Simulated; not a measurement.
Basis-set series for `CCB(N)Br`. The species carries charge 0 and has multiplicity 1. Geometry: relaxed with PBE0-D4/def2-TZVP. It is one conformer, not always the lowest.

```tsv
functional	basis	functions	energy (Eh)	HOMO (eV)	LUMO (eV)
PBE0-D4	def2-TZVPP	270	-2733.85857	-7.87	0.37
PBE0-D4	def2-QZVPP	527	-2733.92041	-7.89	0.24
ωB97M-V	def2-TZVPP	270	-2734.12149	-10.12	1.97
ωB97M-V	def2-QZVPP	527	-2734.18094	-10.14	1.48
```

(1) Give the rows for def2-SVP. (An estimate is asked.)

Results:

(1) The calculation gave: 
| functional | basis | functions | energy (Eh) | HOMO (eV) | LUMO (eV) |
| --- | --- | --- | --- | --- | --- |
| PBE0-D4 | def2-SVP | 123 | -2733.37120 | -7.68 | 0.67 |
| ωB97M-V | def2-SVP | 123 | -2733.62632 | -9.91 | 2.72 |

Positive LUMOs are unbound and depend on the basis. Scalar relativity is left out up to krypton.

All numbers were calculated with an electronic-structure code.

Wall times of runs on this molecule (12 atoms): PBE0-D4/def2-SVP single point, 1.2 s; PBE0-D4/def2-TZVP vibrational analysis, 2.9 min. They ran on 4 threads of Arm Neoverse V2. The hosts were shared, and the program was a development build.
